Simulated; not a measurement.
The numbers below are computed, except where a source is named.
All-electron atom: Re2+ in [Kr] 4d10 4f14 5s1 5p6 5d5 6d1 (not the ground configuration). Level of theory: scalar-relativistic Kohn-Sham, BP86, spin-polarised, spherical densities, finite nucleus; open shells are filled with parallel spins first (spin-orbit coupling, left out, can overturn this in heavy ions); Fermi nuclear charge, rms radius 5.3698 fm (a radial shooting solver on a logarithmic mesh with Libxc functionals).

Normalised radial functions P(r) = r R(r), r in bohr:

r,5d down
0.003841,0.0002
0.005289,0.0005
0.007284,0.0012
0.01003,0.0029
0.0137,0.0064
0.01887,0.0143
0.02599,0.0305
0.03551,0.0602
0.04889,0.1112
0.06733,0.1820
0.09273,0.2493
0.1267,0.2556
0.1745,0.1296
0.2402,-0.1320
0.3282,-0.3653
0.452,-0.3413
0.6225,0.0228
0.8572,0.5137
1.171,0.8171
1.613,0.8052
2.221,0.5601
3.034,0.2815
4.178,0.0922
5.754,0.0169
7.924,0.0014
10.83,0.0000
14.91,0.0000

5d down (empty): eigenvalue -25.779 eV, 2 radial nodes at r = 0.207, 0.613 bohr, <r> = 1.67 bohr, 90 % of the charge inside 2.56 bohr.

Timing: the calculation behind this took 0.53 s of wall time on one thread of Intel Xeon Platinum 8259CL. The host was shared with other jobs.
